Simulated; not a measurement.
C4H10B, SMILES CC[B]CC, multiplicity 2. Atoms are numbered in the order given.

```xyz
15

C      2.5732    -0.0800    -0.0022
C      1.0854     0.0276    -0.3404
B      0.0364    -0.0531     0.8032
C     -1.5168     0.0078     0.7075
C     -2.1443     0.0516    -0.6932
H      2.8763     0.7095     0.7033
H      2.7999    -1.0443     0.4791
H      3.2102     0.0058    -0.8975
H      0.8695     0.9840    -0.8672
H      0.7925    -0.7387    -1.0914
H     -1.8215     0.8958     1.3001
H     -1.9324    -0.8309     1.3005
H     -1.8914    -0.8506    -1.2735
H     -1.7827     0.9188    -1.2692
H     -3.2440     0.1182    -0.6533
```
Charge 0, spin multiplicity 2.

Geometry optimised at r2SCAN-D4/def2-SVP. The isomer is the one that the SMILES or the coordinates give; other isomers of the formula were not compared. Other conformers were not sampled.

Two levels are set side by side: PBE-D3(BJ)/def2-SVP and r2SCAN-D4/def2-SVP. Each level has its own optimised geometry; the coordinates shown are those of the second. Differences are taken from unrounded values.

```csv
quantity,r2SCAN-D4,PBE-D3(BJ),PBE-D3(BJ) minus r2SCAN-D4
mean bond length (Å),1.231,1.237,0.006
bond C1–C2 (Å),1.530,1.534,0.004
bond C2–B3 (Å),1.554,1.556,0.002
bond B3–C4 (Å),1.557,1.560,0.003
bond C4–C5 (Å),1.536,1.540,0.004
bond C1–H6 (Å),1.101,1.109,0.008
bond C1–H7 (Å),1.101,1.109,0.007
bond C1–H8 (Å),1.102,1.110,0.008
bond C2–H9 (Å),1.113,1.120,0.007
bond C2–H10 (Å),1.112,1.121,0.008
bond C4–H11 (Å),1.110,1.117,0.007
bond C4–H12 (Å),1.108,1.116,0.008
bond C5–H13 (Å),1.102,1.110,0.007
bond C5–H14 (Å),1.102,1.109,0.007
bond C5–H15 (Å),1.102,1.110,0.008
```

On these quantities the two levels nearly agree.
